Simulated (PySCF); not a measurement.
PySCF input (CCSD(T)/cc-pVDZ):

```python
from pyscf import gto, scf, mp, cc as ccmod

mol = gto.M(
    atom='''
    Si   -0.78938602   -0.50066100   -0.22796937
    F    -1.35647211    1.07059577   -0.03395861
    Cl    1.42786254   -0.09936464    0.13243349
    H    -1.01400973   -0.93690902    1.24582922
    ''',
    basis='cc-pvdz',
    charge=-1,
    spin=0,
    verbose=4,
)

mf = scf.RHF(mol)
mf.conv_tol = 1e-10
mf.max_cycle = 100
mf.kernel()
mp2 = mp.MP2(mf, frozen=11).run()
cc = ccmod.CCSD(mf, frozen=11)
cc.max_cycle = 100
cc.kernel()
et = cc.ccsd_t()
print(f'E(CCSD(T)) = {cc.e_tot + et:.9f}')
```

Output:

```
PySCF version 2.14.0

[INPUT] verbose = 4
[INPUT] num. atoms = 4
[INPUT] num. electrons = 42
[INPUT] charge = -1
[INPUT] spin (= nelec alpha-beta = 2S) = 0
[INPUT] symmetry False subgroup None
[INPUT] Mole.unit = angstrom
[INPUT] Symbol           X                Y                Z      unit          X                Y                Z       unit  Magmom
[INPUT]  1 Si    -0.789386020000  -0.500661000000  -0.227969370000 AA   -1.491723384360  -0.946112171251  -0.430799674090 Bohr   0.0
[INPUT]  2 F     -1.356472110000   1.070595770000  -0.033958610000 AA   -2.563360783511   2.023132795418  -0.064172472471 Bohr   0.0
[INPUT]  3 Cl     1.427862540000  -0.099364640000   0.132433490000 AA    2.698269144126  -0.187771956066   0.250263025820 Bohr   0.0
[INPUT]  4 H     -1.014009730000  -0.936909020000   1.245829220000 AA   -1.916200677344  -1.770501451435   2.354276023781 Bohr   0.0

nuclear repulsion = 131.557549676238
number of shells = 18
number of NR pGTOs = 115
number of NR cGTOs = 55
basis = cc-pvdz
ecp = {}

******** <class 'pyscf.scf.hf.RHF'> ********
method = RHF
initial guess = minao
damping factor = 0
level_shift factor = 0
DIIS = <class 'pyscf.scf.diis.CDIIS'>
diis_start_cycle = 1
diis_space = 8
diis_damp = 0
SCF conv_tol = 1e-10
SCF conv_tol_grad = None
SCF max_cycles = 100
direct_scf = True
direct_scf_tol = 1e-13
Set gradient conv threshold to 1e-05
Initial guess from minao.
init E= -848.234087983769
  HOMO = -0.189421505919959  LUMO = 0.0634685188390227  gap/eV = 6.88149
cycle= 1 E= -848.497617816116  delta_E= -0.264  |g|= 0.526  |ddm|= 1.64
  HOMO = -0.101650953220469  LUMO = 0.319031255879461  gap/eV = 11.44735
cycle= 2 E= -848.541571651933  delta_E= -0.044  |g|= 0.323  |ddm|= 0.623
  HOMO = -0.0999709697123183  LUMO = 0.325080280460847  gap/eV = 11.56623
cycle= 3 E= -848.558848296536  delta_E= -0.0173  |g|= 0.0317  |ddm|= 0.201
  HOMO = -0.100775676090606  LUMO = 0.32650504071038  gap/eV = 11.62690
cycle= 4 E= -848.559482858322  delta_E= -0.000635  |g|= 0.0117  |ddm|= 0.0734
  HOMO = -0.10145479086394  LUMO = 0.326652567400329  gap/eV = 11.64939
cycle= 5 E= -848.559584837083  delta_E= -0.000102  |g|= 0.0032  |ddm|= 0.0328
  HOMO = -0.101164159636191  LUMO = 0.326857686191889  gap/eV = 11.64707
cycle= 6 E= -848.559597478086  delta_E= -1.26e-05  |g|= 0.000766  |ddm|= 0.0141
  HOMO = -0.101164344930104  LUMO = 0.326870902178043  gap/eV = 11.64743
cycle= 7 E= -848.559598182334  delta_E= -7.04e-07  |g|= 0.000181  |ddm|= 0.00312
  HOMO = -0.101135363396148  LUMO = 0.326887064280865  gap/eV = 11.64708
cycle= 8 E= -848.559598215641  delta_E= -3.33e-08  |g|= 6.16e-05  |ddm|= 0.000643
  HOMO = -0.101140609501424  LUMO = 0.32688032147733  gap/eV = 11.64704
cycle= 9 E= -848.559598219323  delta_E= -3.68e-09  |g|= 1.38e-05  |ddm|= 0.00024
  HOMO = -0.101139366099263  LUMO = 0.326881583381189  gap/eV = 11.64704
cycle= 10 E= -848.559598219533  delta_E= -2.09e-10  |g|= 3.02e-06  |ddm|= 5.9e-05
  HOMO = -0.10113972980935  LUMO = 0.326881458196158  gap/eV = 11.64705
cycle= 11 E= -848.55959821954  delta_E= -7.39e-12  |g|= 7.79e-07  |ddm|= 1.02e-05
  HOMO = -0.10113972553395  LUMO = 0.326881506211212  gap/eV = 11.64705
Extra cycle  E= -848.559598219542  delta_E= -1.71e-12  |g|= 3.64e-07  |ddm|= 1.69e-06
converged SCF energy = -848.559598219542

******** <class 'pyscf.mp.mp2.RMP2'> ********
nocc = 10, nmo = 44
frozen orbitals 11
E(RMP2) = -848.975241553729  E_corr = -0.415643334186909
E(SCS-RMP2) = -848.966221723728  E_corr = -0.406623504186622
E_corr(same-spin) = -0.106325188658849
E_corr(oppo-spin) = -0.30931814552806

******** <class 'pyscf.cc.ccsd.CCSD'> ********
CC2 = 0
CCSD nocc = 10, nmo = 44
frozen orbitals 11
max_cycle = 100
direct = 0
conv_tol = 1e-07
conv_tol_normt = 1e-05
diis_space = 6
diis_start_cycle = 0
diis_start_energy_diff = 1e+09
Init t2, MP2 energy = -848.975241552371  E_corr(MP2) -0.415643332829122
Init E_corr(CCSD) = -0.415643332829203
cycle = 1  E_corr(CCSD) = -0.432652989174181  dE = -0.0170096563  norm(t1,t2) = 0.0570286
cycle = 2  E_corr(CCSD) = -0.442221731189535  dE = -0.00956874202  norm(t1,t2) = 0.0188526
cycle = 3  E_corr(CCSD) = -0.443415565873023  dE = -0.00119383468  norm(t1,t2) = 0.00955664
cycle = 4  E_corr(CCSD) = -0.445072556725664  dE = -0.00165699085  norm(t1,t2) = 0.00377855
cycle = 5  E_corr(CCSD) = -0.445012065338949  dE = 6.04913867e-05  norm(t1,t2) = 0.000862207
cycle = 6  E_corr(CCSD) = -0.44495105796309  dE = 6.10073759e-05  norm(t1,t2) = 0.000331385
cycle = 7  E_corr(CCSD) = -0.444954533619034  dE = -3.47565594e-06  norm(t1,t2) = 0.00010886
cycle = 8  E_corr(CCSD) = -0.444957544395403  dE = -3.01077637e-06  norm(t1,t2) = 3.56763e-05
cycle = 9  E_corr(CCSD) = -0.444957654834135  dE = -1.10438732e-07  norm(t1,t2) = 1.60081e-05
cycle = 10  E_corr(CCSD) = -0.444957691787844  dE = -3.69537086e-08  norm(t1,t2) = 6.9623e-06
CCSD converged
E(CCSD) = -849.0045559113295  E_corr = -0.4449576917878439
CCSD(T) correction = -0.00804775849486902
E(CCSD(T)) = -849.012603670
```
